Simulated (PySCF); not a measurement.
Spinor energies of At⁴¹⁺ (astatine, charge +41)

Start: [Kr] 4d8; 4d3/2 filled at m_j = -3/2, -1/2, +1/2, +3/2; 4d5/2 filled at m_j = -1/2, +1/2, +3/2, +5/2. Calculated with PySCF 2.14 in an even-tempered Gaussian basis (16 s from 5 bohr⁻², ratio 2.8; 14 p from 6.5 bohr⁻², ratio 2.8; 9 d from 6.5 bohr⁻², ratio 2.8; 3 f from 28 bohr⁻², ratio 3): generalised Hartree-Fock with the X2C-1e Hamiltonian and a Gaussian nucleus; one run each with spin-orbit coupling (SO) switched off, then screened by Boettger's factors.

```csv
spinor shell,electrons,"ε, spin-free (eV)","ε, screened SO (eV)",weight of nominal j (screened SO),"rms radius, screened SO (bohr)"
1s1/2,2,-98097.3,-98048.6,1.000,0.0172
2s1/2,2,-19436.2,-19420.4,1.000,0.0695
2p1/2,2,-16829.4,-18721.9,1.000,0.0586
2p3/2,4,-16829.4,-16116.0,1.000,0.0673
3s1/2,2,-6161.9,-6156.5,1.000,0.176
3p1/2,2,-5407.7,-5844.3,1.000,0.168
3d3/2,4,-4667.0,-4742.5,1.000,0.160
3d5/2,6,-4667.0,-4612.6,1.000,0.165
4s1/2,2,-2660.0,-2658.0,1.000,0.364
4p1/2,2,-2380.0,-2519.9,1.000,0.364
4p3/2,4,-2380.0,-2324.3,1.000,0.396
4d3/2,4,-2091.6,-2113.2,0.996,0.380
4d5/2,4,-2091.6,-2075.0,0.997,0.388
```

Q: Where does 3p3/2 lie, and what is the 3p spin-orbit splitting (screened SO)?

A: At -5238.3 eV, 606.04 eV above 3p1/2.

```csv
quantity,spin-free,screened SO
E (hartree),-21806.90348,-21856.59290
M_J,4,4
⟨J²⟩,20.001,20.001
⟨L²⟩,12.001,13.269
⟨S²⟩,2.000,1.881
```

Each row is a mean over spinors that exchange with the open shell spreads, by up to 24.328 eV (4p3/2).

Breit and QED terms are absent; they matter most for the inner s and p1/2 levels.

Densities and radii are taken from the X2C orbitals without a picture-change correction, which distorts them close to the nucleus.

Without spin-orbit coupling the j labels of p, d and f shells carry no meaning; the spin-free column gives the mean over the occupied spinors of each nl shell.

Time and hardware: of two timed runs behind this, the shorter needed 9.3 s of wall time and the longer 21 s, on one thread of Arm Neoverse N1. The hosts were shared with other jobs, which can slow a run. Work shared with other runs, such as the integrals, isn't counted.
